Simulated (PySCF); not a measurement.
B(Cl)3(OH2) (BCl3H2O), SMILES B(Cl)(Cl)Cl.O (of its parts, which are bonded in the computed structure), neutral, multiplicity 1. Atoms are numbered in the order given.

```xyz
7

B     -0.0607    -0.0364     0.0000
Cl     0.4163     0.8293     1.5293
Cl     0.2243    -1.8040     0.0000
Cl     0.4163     0.8293    -1.5293
O     -1.7235     0.1592     0.0000
H     -1.9372     0.6905    -0.7875
H     -1.9372     0.6905     0.7875
```
Charge 0, spin multiplicity 1.

Geometry optimised at ωB97X-D3(BJ)/def2-SVP. The structure was generated by enumeration; whether it is a known compound was not checked.

Level of theory: PySCF with r2SCAN/def2-TZVP.

ESP charges are fitted to the potential on shells at 1.4 to 2.0 van der Waals radii. Atomic charges (e):

```csv
atom,ESP fit,meta-Löwdin,Löwdin,IAO
B1,0.07,0.14,-1.97,[?]
Cl2,-0.16,-0.18,0.44,[?]
Cl3,-0.10,-0.13,0.50,[?]
Cl4,-0.16,-0.18,0.44,[?]
O5,-0.47,-0.43,0.16,[?]
H6,0.41,0.39,0.21,[?]
H7,0.41,0.39,0.21,[?]
```

Question: What belongs in the gaps? (The exact figures need the calculation; the answer reports its results.)

Answer: 
- B1, IAO: 0.14
- Cl2, IAO: -0.17
- Cl3, IAO: -0.13
- Cl4, IAO: -0.17
- O5, IAO: -0.48
- H6, IAO: 0.41
- H7, IAO: 0.41

Computed Mayer and Wiberg (Löwdin basis) orders of the bonds:
```csv
bond,Mayer,Wiberg
B1–Cl2,1.14,1.96
B1–Cl3,1.24,2.07
B1–Cl4,1.14,1.96
B1–O5,0.60,1.04
O5–H6,0.83,0.95
O5–H7,0.83,0.95
```
